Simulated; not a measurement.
Values are calculated unless marked as measured or tabulated.
All-electron atom: Cf6+ in [Rn] 5f6. Code: a radial shooting solver on a logarithmic mesh with Libxc functionals. Model: scalar-relativistic Kohn-Sham, LDA (Slater exchange, Perdew-Wang correlation), spin-polarised, spherical densities, finite nucleus; open shells are filled with parallel spins first (spin-orbit coupling, left out, can overturn this in heavy ions); Fermi nuclear charge, rms radius 5.84 fm (estimated from 0.836 A^(1/3) + 0.57 fm).

Unscreened Slater integrals over Kohn-Sham orbitals (hartree). They are taken over the spin-up orbitals.

F0(5f,5f): 0.89538
F2(5f,5f): 0.45622
F4(5f,5f): 0.30204
F6(5f,5f): 0.22332
F0(5f,6p): 0.69924
F2(5f,6p): 0.30813
G2(5f,6p): 0.17961
G4(5f,6p): 0.13850
F0(5f,6s): 0.78958
G3(5f,6s): 0.23491
F0(5f,5d): 1.0066
F2(5f,5d): 0.49795
F4(5f,5d): 0.32728
G1(5f,5d): 0.60533
G3(5f,5d): 0.37735
G5(5f,5d): 0.27066
F0(6p,6p): 0.61426
F2(6p,6p): 0.33902
F0(6p,6s): 0.66195
G1(6p,6s): 0.41529
F0(6p,5d): 0.74068
F2(6p,5d): 0.25933
G1(6p,5d): 0.074855
G3(6p,5d): 0.073205
F0(6s,6s): 0.73018
F0(6s,5d): 0.85288
G2(6s,5d): 0.14891
F0(5d,5d): 1.1759
F2(5d,5d): 0.62298
F4(5d,5d): 0.42586

Derived for the open shells (J is the average intra-shell exchange parameter used in DFT+U). 5f: F4/F2 = 0.662, F6/F2 = 0.489, J = (286 F2 + 195 F4 + 250 F6)/6435 = 0.03811 hartree.

The run behind this took 0.55 s on one thread (processor not recorded).
